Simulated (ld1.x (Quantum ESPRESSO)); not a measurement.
## Logarithmic derivatives: zinc (Zn), TM

Zn (Z = 30), norm-conserving Troullier–Martins (Kleinman–Bylander form), made with ld1.x (Quantum ESPRESSO) 7.5 (BLYP, scalar-relativistic). Core [Ne], reference 3s2 3p6 3d10 4s2 4p0. Waves: 3s (bound): rc 0.80 bohr; 3p (bound): rc 0.75 bohr; 3d (bound): rc 1.05 bohr. Local part: all-electron potential smoothed inside 0.60 bohr (lloc = -2). Core correction: a·sin(br)/r model core inside 0.45 bohr.

Occupied shells without a wave of their own: 4s. They enter only through the test configuration that unscreens the potential, and ld1.x also counts them in the model core charge.

The phase is arctan(r·u′/u) with u = r·R(r), unwrapped; energies in Ry, scanned from -11 to 5 Ry. A pole is an energy at which the radial function vanishes at the test radius. The pseudo phase is shifted by a multiple of π to meet the all-electron one at the reference energy, and phase errors are pseudo minus all-electron; the curves can meet again beyond the range given. Levels narrower than the energy grid can be missing from the lists of poles.

**Question.** For each channel, where are the poles, and over which energies does the pseudopotential scatter like the atom?

**Answer.**

```json
{"channel": "s", "radius (bohr)": "1.15", "reference energy (Ry)": "-9.48", "poles, all-electron": "-7.81", "poles, pseudo": "-7.81", "unbroken range about the reference energy with phases within 0.05 rad": "below 3.0", "phase error 1 Ry above the reference energy (rad)": "-0.000"}
{"channel": "p", "radius (bohr)": "1.15", "reference energy (Ry)": "-6.12", "poles, all-electron": "-4.14", "poles, pseudo": "-4.14", "unbroken range about the reference energy with phases within 0.05 rad": "the whole range", "phase error 1 Ry above the reference energy (rad)": "-0.000"}
{"channel": "d", "radius (bohr)": "1.15", "reference energy (Ry)": "-0.74", "poles, all-electron": "1.66", "poles, pseudo": "1.69", "unbroken range about the reference energy with phases within 0.05 rad": "the whole range", "phase error 1 Ry above the reference energy (rad)": "+0.001"}
```

ld1.x takes every shell without a wave as core, so the model core holds the 4s electrons as well and exchange and correlation see them twice. This cancels in the reference configuration, but the file is broken for other ones, and its errors say nothing about a proper core correction.

Phases in the p channel:

| E (Ry) | all-electron | pseudo |
| --- | --- | --- |
| -11.00 | 1.176 | 1.175 |
| -10.76 | 1.162 | 1.161 |
| -10.52 | 1.145 | 1.145 |
| -10.28 | 1.127 | 1.127 |
| -10.04 | 1.107 | 1.106 |
| -9.80 | 1.083 | 1.082 |
| -9.56 | 1.054 | 1.054 |
| -9.32 | 1.021 | 1.020 |
| -9.08 | 0.980 | 0.979 |
| -8.84 | 0.930 | 0.929 |
| -8.60 | 0.867 | 0.866 |
| -8.36 | 0.786 | 0.785 |
| -8.12 | 0.679 | 0.677 |
| -7.88 | 0.535 | 0.533 |
| -7.64 | 0.340 | 0.338 |
| -7.40 | 0.084 | 0.082 |
| -7.16 | -0.218 | -0.220 |
| -6.92 | -0.521 | -0.522 |
| -6.68 | -0.778 | -0.778 |
| -6.44 | -0.975 | -0.975 |
| -6.20 | -1.121 | -1.121 |
| -5.96 | -1.229 | -1.229 |
| -5.72 | -1.311 | -1.311 |
| -5.48 | -1.375 | -1.375 |
| -5.24 | -1.426 | -1.426 |
| -5.00 | -1.468 | -1.468 |
| -4.76 | -1.502 | -1.503 |
| -4.52 | -1.532 | -1.532 |
| -4.28 | -1.557 | -1.558 |
| -4.04 | -1.579 | -1.580 |
| -3.80 | -1.599 | -1.599 |
| -3.56 | -1.617 | -1.617 |
| -3.32 | -1.632 | -1.633 |
| -3.08 | -1.647 | -1.647 |
| -2.84 | -1.660 | -1.661 |
| -2.60 | -1.673 | -1.673 |
| -2.36 | -1.685 | -1.685 |
| -2.12 | -1.696 | -1.696 |
| -1.88 | -1.706 | -1.707 |
| -1.64 | -1.716 | -1.717 |
| -1.40 | -1.726 | -1.727 |
| -1.16 | -1.735 | -1.736 |
| -0.92 | -1.744 | -1.746 |
| -0.68 | -1.753 | -1.755 |
| -0.44 | -1.762 | -1.764 |
| -0.20 | -1.771 | -1.772 |
| 0.04 | -1.779 | -1.781 |
| 0.28 | -1.788 | -1.790 |
| 0.52 | -1.797 | -1.799 |
| 0.76 | -1.805 | -1.808 |
| 1.00 | -1.814 | -1.817 |
| 1.24 | -1.823 | -1.826 |
| 1.48 | -1.832 | -1.835 |
| 1.72 | -1.841 | -1.845 |
| 1.96 | -1.851 | -1.854 |
| 2.20 | -1.861 | -1.865 |
| 2.44 | -1.871 | -1.875 |
| 2.68 | -1.881 | -1.886 |
| 2.92 | -1.892 | -1.897 |
| 3.16 | -1.903 | -1.909 |
| 3.40 | -1.915 | -1.921 |
| 3.64 | -1.927 | -1.934 |
| 3.88 | -1.940 | -1.947 |
| 4.12 | -1.953 | -1.961 |
| 4.36 | -1.968 | -1.976 |
| 4.60 | -1.983 | -1.992 |
| 4.84 | -1.999 | -2.010 |

Time and hardware: the calculation behind this took 2.1 s on one thread (processor not recorded).
